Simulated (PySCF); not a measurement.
C₂H, charge +1, singlet, at a GFN2-xTB geometry (a state made from the parent by changing its charge); PBE/def2-SV(P) (PySCF).

Here is a job for PySCF.
```python
from pyscf import gto, scf, dft

mol = gto.Mole()
mol.atom = '''
    C    -0.000000   -0.000000   -0.717861
    C     0.000000    0.000000    0.455716
    H     0.000000    0.000000    1.572867
'''
mol.basis = 'def2-sv(p)'
mol.charge = 1
mol.spin = 0
mol.verbose = 5
mol.build()

mf = dft.RKS(mol)
mf.xc = 'pbe'
mf.kernel()
```

Q: What does PySCF print? Leave out banner, timings and long lists.

A: 
```
PySCF version 2.14.0

[INPUT] verbose = 5
[INPUT] max_memory = 4000
[INPUT] num. atoms = 3
[INPUT] num. electrons = 12
[INPUT] charge = 1
[INPUT] spin (= nelec alpha-beta = 2S) = 0
[INPUT] symmetry False subgroup None
[INPUT] Mole.unit = angstrom
[INPUT] Symbol           X                Y                Z      unit          X                Y                Z       unit  Magmom
[...]
[INPUT] ---------------- BASIS SET ----------------
[INPUT] l, kappa, [nprim/nctr], expnt,             c_1 c_2 ...
[INPUT] C
[...]
                                186.29004992      0.040638409211
                                42.251176346      0.18025593888
                                11.676557932      0.46315121755
                                3.5930506482      0.44087173314
[...]
                                2.0103545142      0.21117025112
                                0.54771004707     0.51328172114
[...]
[INPUT] H
[...]
                                1.9622572         0.13796524
                                0.44453796        0.47831935
[...]
nuclear repulsion = 20.4609053141931
number of shells = 14
number of NR pGTOs = 52
number of NR cGTOs = 30
basis = def2-sv(p)
ecp = {}

******** <class 'pyscf.dft.rks.RKS'> ********
method = RKS
initial guess = minao
damping factor = 0
level_shift factor = 0
DIIS = <class 'pyscf.scf.diis.CDIIS'>
diis_start_cycle = 1
diis_space = 8
diis_damp = 0
SCF conv_tol = 1e-09
SCF conv_tol_grad = None
SCF max_cycles = 50
direct_scf = True
direct_scf_tol = 1e-13
XC library pyscf.dft.libxc version 7.1.2
    S. Lehtola, C. Steigemann, M. J. T. Oliveira, and M. A. L. Marques,  SoftwareX 7, 1–5 (2018)
XC functionals = pbe
    J. P. Perdew, K. Burke, and M. Ernzerhof,  Phys. Rev. Lett. 77, 3865 (1996)
    J. P. Perdew, K. Burke, and M. Ernzerhof,  Phys. Rev. Lett. 78, 1396 (1997)
    J. P. Perdew, K. Burke, and M. Ernzerhof,  Phys. Rev. Lett. 77, 3865 (1996)
    J. P. Perdew, K. Burke, and M. Ernzerhof,  Phys. Rev. Lett. 78, 1396 (1997)
radial grids:
    Treutler-Ahlrichs [JCP 102, 346 (1995); DOI:10.1063/1.469408] (M4) radial grids

becke partition: Becke, JCP 88, 2547 (1988); DOI:10.1063/1.454033
pruning grids: <function nwchem_prune>
grids dens level: 3
symmetrized grids: False
atomic radii adjust function: <function treutler_atomic_radii_adjust>
small_rho_cutoff = 0
Set gradient conv threshold to 3.16228e-05
Initial guess from minao.
[...]
  -0.05149564   0.07957973   0.09572705   0.10631113   0.13919974
   0.23586675   0.24356795   0.29576488   0.57725986   0.66816008
   1.03707548   1.04065416   1.04483765   1.05725559   1.46638876
   1.47005383   1.76894176   2.04266451   2.05774315   2.55477613]
nelec by numeric integration = 12.000000309140084
E1 = -138.1640082804951  E2 = 41.96385991653888  Ecoul = 52.65293776414775  Exc = -10.689077847608868
cycle= 47 E= -75.7392430497631  delta_E= 0.0108  |g|= 0.757  |ddm|= 0.0244
[...]
  mo_energy =
[-10.37122609 -10.33540177  -1.08592853  -0.8217535   -0.65126709
  -0.64699597  -0.64186656  -0.3412968   -0.33451022  -0.20716683
  -0.03133953   0.07340039   0.10459807   0.11303522   0.11953613
   0.23760849   0.24234509   0.3151668    0.58819569   0.68281061
   1.0533036    1.06095486   1.06485835   1.06576322   1.47788092
   1.48188121   1.77460791   2.04829198   2.05755131   2.56545107]
nelec by numeric integration = 12.000000252829862
E1 = -136.9309113425357  E2 = 40.63379648028327  Ecoul = 51.306334082153384  Exc = -10.672537601870111
cycle= 48 E= -75.8362095480593  delta_E= -0.097  |g|= 0.362  |ddm|= 1.88
[...]
  mo_energy =
[-10.38090064 -10.31766474  -1.06369235  -0.80690184  -0.66933491
  -0.6351675   -0.63379466  -0.33398194  -0.3328767   -0.19460315
  -0.01978565   0.06987862   0.0874461    0.12343494   0.12437705
   0.24293162   0.24366869   0.3265674    0.59655507   0.69205814
   1.06755019   1.06953633   1.07491366   1.07604187   1.48894551
   1.49011462   1.7801251    2.05656612   2.0582056    2.57442282]
nelec by numeric integration = 12.000000255153967
E1 = -136.84859106824942  E2 = 40.58438005602708  Ecoul = 51.25733823357225  Exc = -10.67295817754517
cycle= 49 E= -75.8033056980292  delta_E= 0.0329  |g|= 0.487  |ddm|=  1.5
[...]
  mo_energy =
[-10.38140157 -10.31702793  -1.06329712  -0.80662178  -0.66998474
  -0.63497025  -0.63364673  -0.33389767  -0.33286733  -0.19438404
  -0.01957932   0.06971074   0.08703357   0.12356551   0.12447567
   0.24301202   0.24370172   0.32680451   0.59667378   0.69219155
   1.06764945   1.06964693   1.07514935   1.07616797   1.48916365
   1.49020224   1.78014449   2.05659528   2.05819195   2.57452461]
nelec by numeric integration = 12.000000255194532
E1 = -136.84636157228013  E2 = 40.583327151172696  Ecoul = 51.25640846542205  Exc = -10.673081314249352
cycle= 50 E= -75.8021291069143  delta_E= 0.00118  |g|= 0.49  |ddm|= 0.388
SCF not converged.
SCF energy = -75.8021291069143
```

The run did not converge; its last values are not results.
